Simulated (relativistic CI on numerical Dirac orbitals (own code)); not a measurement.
## Radial parameters of At XVI

Calculated at this level of theory: Dirac-Coulomb-Breit CI, KLI orbitals optimised for each configuration, QED by a radiative potential, unscaled Slater integrals (own radial code, finite nucleus).

Slater integrals F^k, G^k are unscaled and averaged over j, outside the closed core [Kr] 4d10 4f14; ζ comes from projecting the Hamiltonian with its Breit term on Σ l·s of the shell.

- 5s²5p⁶5d²: F^2(5d,5d) = 111220, F^4(5d,5d) = 76537, ζ(5d) = 17653 cm⁻¹; <r>(5d) = 0.9514, <r^2>(5d) = 1.016 (bohr units).
- 5s²5p⁶5d5f: ζ(5d) = 17859, F^2(5d,5f) = 95057, F^4(5d,5f) = 63643, G^1(5d,5f) = 115440, G^3(5d,5f) = 73107, G^5(5d,5f) = 52975, ζ(5f) = 1912.3 cm⁻¹; <r>(5d) = 0.9503, <r^2>(5d) = 1.014, <r>(5f) = 1.153, <r^2>(5f) = 1.505 (bohr units).
- 5s²5p⁵5d³: ζ(5p) = 184630, F^2(5d,5d) = 111380, F^4(5d,5d) = 76646, F^2(5p,5d) = 116150, G^1(5p,5d) = 143620, G^3(5p,5d) = 91421, ζ(5d) = 17826 cm⁻¹; <r>(5p) = 0.8333, <r^2>(5p) = 0.7764, <r>(5d) = 0.9497, <r^2>(5d) = 1.012 (bohr units).

Question: Give the Racah parameters of the d shell in 5s²5p⁶5d².

Answer: B = F²/49 − 5F⁴/441 = 1402 cm⁻¹ and C = 35F⁴/441 = 6074 cm⁻¹.

In this model ζ of a weakly bound d, f or g electron outside closed shells comes out too small, for d by up to a factor of two or three and at times with the wrong sign; that of an outer p electron is too small as well.

Averages of the first 10 configurations, taken without configuration mixing, which lowers the lowest level and can move excited configurations by several eV; other configurations of the list can lie among them:

```json
{"Configuration": "5s²5p⁶5d²", "Parity": "even", "States": "45", "Average energy above the lowest level (eV)": "9.4"}
{"Configuration": "5s²5p⁶5d5f", "Parity": "odd", "States": "140", "Average energy above the lowest level (eV)": "102.7"}
{"Configuration": "5s²5p⁵5d³", "Parity": "odd", "States": "720", "Average energy above the lowest level (eV)": "103.0"}
{"Configuration": "5s²5p⁶5d6s", "Parity": "even", "States": "20", "Average energy above the lowest level (eV)": "77.7"}
{"Configuration": "5s²5p⁶5f²", "Parity": "even", "States": "91", "Average energy above the lowest level (eV)": "197.4"}
{"Configuration": "5s²5p⁶5d6p", "Parity": "odd", "States": "60", "Average energy above the lowest level (eV)": "106.1"}
{"Configuration": "5s²5p⁶5d5g", "Parity": "even", "States": "180", "Average energy above the lowest level (eV)": "170.2"}
{"Configuration": "5s²5p⁶6s²", "Parity": "even", "States": "1", "Average energy above the lowest level (eV)": "148.9"}
{"Configuration": "5s5p⁶5d³", "Parity": "even", "States": "240", "Average energy above the lowest level (eV)": "182.2"}
{"Configuration": "5s²5p⁵5d²5f", "Parity": "even", "States": "3780", "Average energy above the lowest level (eV)": "195.5"}
```

The calculation behind this took 2.6 s (wall time) on one thread of Arm Neoverse N1. The host was shared, so the time is rough.
